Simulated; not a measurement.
Results of a calculation; reference values are marked as such.
Kinetic energies: the exact non-interacting value of the Kohn-Sham orbitals and orbital-free approximations, as 100 (|E| - |E exact|)/|E exact|, negative where the magnitude is too small. Species: He [He]; Re+ [Xe] 4f14 5d5 6s1; Kr [Kr]; Am2+ [Rn] 5f7. Code: a radial shooting solver on a logarithmic mesh with Libxc functionals. Model: non-relativistic Kohn-Sham, r2SCAN, spin-polarised, spherical densities, point nucleus; meta-GGA in the generalised Kohn-Sham scheme. Every spin shell is full or empty, so the densities are truly spherical. Functionals are evaluated on that one density, not self-consistently.

functional,He,Re+,Kr,Am2+
exact (hartree),2.87260,15784.5,2752.25,27695.0
Thomas-Fermi,-10.95,-4.74,-5.86,-4.35
von Weizsacker,0.00,-63.78,-53.63,-66.58
TF + vW,+89.05,+31.48,+40.51,+29.08
revAPBEK,+0.65,+0.17,+0.35,+0.19
Thakkar,+0.14,-0.78,-0.46,-0.80
Pearson,-4.63,-0.88,-1.05,-0.77
LKT,+59.20,+16.31,+21.81,+14.95
Ernzerhof,+3.46,-0.50,-0.36,-0.44

Timing: 4 timed runs behind this took 0.12 to 0.44 s of wall time each, on one thread (processor not recorded).
